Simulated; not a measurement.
# Which is lower?

The two ends of one reaction step of C3H9Al, closed shell (PBE0-D4/def2-TZVP).

A:

```
13
angstrom
Al -1.6382 -0.9987 -0.6345
C 1.2734 -0.1946 0.9177
H -2.1596 -1.8751 -1.8562
H -2.2251 -1.2752 0.8202
C -0.3453 0.4474 -0.9181
C 0.4076 0.9067 0.3295
H 0.6650 -1.0529 1.2275
H 1.8239 0.1443 1.7984
H 2.0029 -0.5534 0.1856
H 0.3640 0.1451 -1.6998
H -0.9036 1.2861 -1.3602
H 1.0388 1.7734 0.0997
H -0.3040 1.2470 1.0901
```

B:

```xyz
13
angstrom
Al -0.7691 -0.7433 0.3399
C 1.0215 -1.3986 0.8164
H -1.5093 -1.3511 -0.9404
H -1.6988 -0.0944 1.4664
C -0.1880 1.0569 -1.3298
C -0.2210 1.6712 -0.1422
H 0.9417 -2.3897 1.2775
H 1.5308 -0.7572 1.5419
H 1.6774 -1.5127 -0.0523
H 0.7007 0.5399 -1.6771
H -1.0324 1.0841 -2.0076
H 0.6403 1.6749 0.5180
H -1.0939 2.2201 0.1892
```

Program: an electronic-structure code. Basis: def2-TZVPP. Cores are frozen in the correlated methods. B3LYP uses VWN-RPA correlation.

Task: Which structure is lower at CCSD(T), and by how much? (An estimate is asked for; the value comes from the calculation.)

Result: The calculation gives: A, by 11.58 kcal/mol (electronic energy, against the other). By their contacts, A is C₃H₉Al ([CH3][CH2][CH2][AlH2]) and B is a complex of CH₅Al ([CH3][AlH2]) + C₂H₄ (C=C).

All methods give the same order:

| method | E(B) − E(A) (kcal/mol) |
| --- | --- |
| SPW92 | 14.98 |
| PBE-D4 | 11.15 |
| BLYP-D4 | 8.26 |
| r2SCAN-D4 | 10.67 |
| B97M-V | 11.91 |
| PBE0-D4 | 13.47 |
| B3LYP-D4 | 10.40 |
| r2SCAN0-D4 | 12.72 |
| BHLYP-D4 | 12.40 |
| CAM-B3LYP-D4 | 12.57 |
| wB97X-V | 13.83 |
| wB97M-V | 11.46 |
| B2PLYP | 11.50 |
| PBE-QIDH | 14.90 |
| RPA on PBE | 12.41 |
| HF | 11.76 |
| MP2 | 13.42 |
| CCSD | 12.43 |
| CCSD(T) | 11.58 |

No T1 diagnostic of these runs exceeds 0.011.

Labels in which every atom is bracketed show which atoms are joined, not bond orders.

For scale, one of the runs: CCSD(T)/def2-TZVPP, 261 basis functions, launched by `dft run in.yaml --threads 4 --pin off --events-out ev --progress --plain --max-ram 9574MiB`. Time: 110 s of wall clock on 4 CPU threads of an Arm Neoverse V2; the host was shared. Peak host memory: 6.1 GiB.
